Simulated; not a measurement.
Species: dimethyl(prop-2-enyl)borane, C$_{5}$H$_{11}$B, net charge 0, singlet state. SMILES: C=CCB(C)C

Atoms: C1, C2, C3, B4, C5, C6, H7, H8, H9, H10, H11, H12, H13, H14, H15, H16, H17. Bonds: C1-C2, C1-H7, C1-H8, C2-C3, C2-H9, C3-B4, C3-H10, C3-H11, B4-C5, B4-C6, C5-H12, C5-H13, C5-H14, C6-H15, C6-H16, C6-H17.

Optimised bond lengths (Å) and angles (degrees) at several levels: HF/def2-TZVP with the program; SVWN5/def2-TZVP with the program; PBE/def2-TZVP with the program; r2SCAN/def2-TZVP with the program; B3LYP-D3(BJ)/def2-TZVP with the program; PBE0/def2-TZVP with the program; wB97X-V/def2-TZVP with the program.

```json
[
 {"coordinate": "C1-C2", "HF/def2-TZVP": "1.317", "SVWN5/def2-TZVP": "1.332", "PBE/def2-TZVP": "1.339", "r2SCAN/def2-TZVP": "1.332", "B3LYP-D3(BJ)/def2-TZVP": "1.329", "PBE0/def2-TZVP": "1.328", "wB97X-V/def2-TZVP": "1.329"},
 {"coordinate": "C1-H7", "HF/def2-TZVP": "1.076", "SVWN5/def2-TZVP": "1.096", "PBE/def2-TZVP": "1.093", "r2SCAN/def2-TZVP": "1.086", "B3LYP-D3(BJ)/def2-TZVP": "1.084", "PBE0/def2-TZVP": "1.086", "wB97X-V/def2-TZVP": "1.087"},
 {"coordinate": "C1-H8", "HF/def2-TZVP": "1.074", "SVWN5/def2-TZVP": "1.093", "PBE/def2-TZVP": "1.091", "r2SCAN/def2-TZVP": "1.084", "B3LYP-D3(BJ)/def2-TZVP": "1.082", "PBE0/def2-TZVP": "1.084", "wB97X-V/def2-TZVP": "1.085"},
 {"coordinate": "C2-C3", "HF/def2-TZVP": "1.505", "SVWN5/def2-TZVP": "1.485", "PBE/def2-TZVP": "1.505", "r2SCAN/def2-TZVP": "1.501", "B3LYP-D3(BJ)/def2-TZVP": "1.504", "PBE0/def2-TZVP": "1.497", "wB97X-V/def2-TZVP": "1.508"},
 {"coordinate": "C2-H9", "HF/def2-TZVP": "1.078", "SVWN5/def2-TZVP": "1.099", "PBE/def2-TZVP": "1.096", "r2SCAN/def2-TZVP": "1.089", "B3LYP-D3(BJ)/def2-TZVP": "1.086", "PBE0/def2-TZVP": "1.088", "wB97X-V/def2-TZVP": "1.090"},
 {"coordinate": "C3-B4", "HF/def2-TZVP": "1.596", "SVWN5/def2-TZVP": "1.569", "PBE/def2-TZVP": "1.592", "r2SCAN/def2-TZVP": "1.585", "B3LYP-D3(BJ)/def2-TZVP": "1.584", "PBE0/def2-TZVP": "1.585", "wB97X-V/def2-TZVP": "1.588"},
 {"coordinate": "C3-H10", "HF/def2-TZVP": "1.092", "SVWN5/def2-TZVP": "1.103", "PBE/def2-TZVP": "1.104", "r2SCAN/def2-TZVP": "1.096", "B3LYP-D3(BJ)/def2-TZVP": "1.095", "PBE0/def2-TZVP": "1.097", "wB97X-V/def2-TZVP": "1.098"},
 {"coordinate": "C3-H11", "HF/def2-TZVP": "1.085", "SVWN5/def2-TZVP": "1.102", "PBE/def2-TZVP": "1.101", "r2SCAN/def2-TZVP": "1.094", "B3LYP-D3(BJ)/def2-TZVP": "1.092", "PBE0/def2-TZVP": "1.093", "wB97X-V/def2-TZVP": "1.095"},
 {"coordinate": "C2-C1-H7", "HF/def2-TZVP": "121.8", "SVWN5/def2-TZVP": "121.1", "PBE/def2-TZVP": "121.6", "r2SCAN/def2-TZVP": "121.4", "B3LYP-D3(BJ)/def2-TZVP": "121.6", "PBE0/def2-TZVP": "121.6", "wB97X-V/def2-TZVP": "121.4"},
 {"coordinate": "C2-C1-H8", "HF/def2-TZVP": "121.3", "SVWN5/def2-TZVP": "121.7", "PBE/def2-TZVP": "121.4", "r2SCAN/def2-TZVP": "121.4", "B3LYP-D3(BJ)/def2-TZVP": "121.5", "PBE0/def2-TZVP": "121.4", "wB97X-V/def2-TZVP": "121.4"}
]
```
